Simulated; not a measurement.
Mulliken charges of `C[SiH]1CO1` from B3LYP/def2-TZVPP (PBE0-D4/def2-TZVP geometry).

```json
{"atom": "C1", "x (Å)": "-1.037", "y (Å)": "1.170", "z (Å)": "-0.072", "charge (e)": "-0.382"}
{"atom": "Si2", "x (Å)": "0.244", "y (Å)": "-0.074", "z (Å)": "-0.562", "charge (e)": "0.496"}
{"atom": "C3", "x (Å)": "1.092", "y (Å)": "-1.156", "z (Å)": "0.607", "charge (e)": "-0.131"}
{"atom": "O4", "x (Å)": "-0.039", "y (Å)": "-1.669", "z (Å)": "-0.194", "charge (e)": "-0.421"}
{"atom": "H5", "x (Å)": "-0.626", "y (Å)": "2.182", "z (Å)": "-0.095", "charge (e)": "0.103"}
{"atom": "H6", "x (Å)": "-1.404", "y (Å)": "0.963", "z (Å)": "0.935", "charge (e)": "0.114"}
{"atom": "H7", "x (Å)": "-1.884", "y (Å)": "1.137", "z (Å)": "-0.763", "charge (e)": "0.107"}
{"atom": "H8", "x (Å)": "0.831", "y (Å)": "0.183", "z (Å)": "-1.898", "charge (e)": "-0.089"}
{"atom": "H9", "x (Å)": "2.032", "y (Å)": "-1.649", "z (Å)": "0.370", "charge (e)": "0.101"}
{"atom": "H10", "x (Å)": "0.874", "y (Å)": "-1.137", "z (Å)": "1.674", "charge (e)": "0.102"}
```

Q: By hand: the dipole of these point charges (1 e Å = 4.8032 D).

A: Σ q r = (0.185, 0.528, 0.143) e Å, of length 0.577 e Å = 2.77 D.

Q: How does the dipole of the full density compare? (An estimate is asked.)

A: Computed: (0.022, 0.485, 0.044) e Å, 2.34 D; the point charges give 1.18 times that, at 19° from its direction.

Point charges leave out the atoms' own dipoles, such as those of lone pairs, and Mulliken's split depends on the basis, so the two needn't agree.

B3LYP here is the variant with VWN-RPA as its local correlation; programs differ in this.

Wall times of runs on this molecule (10 atoms): PBE0-D4/def2-TZVPP single point, 3.1 s; PBE0-D4/def2-TZVP relaxation, 23 s; PBE0-D4/def2-TZVP vibrational analysis, 2.3 min. They ran on 2 threads of Arm Neoverse V2. The hosts were shared, so the times are rough. The program was a development build.
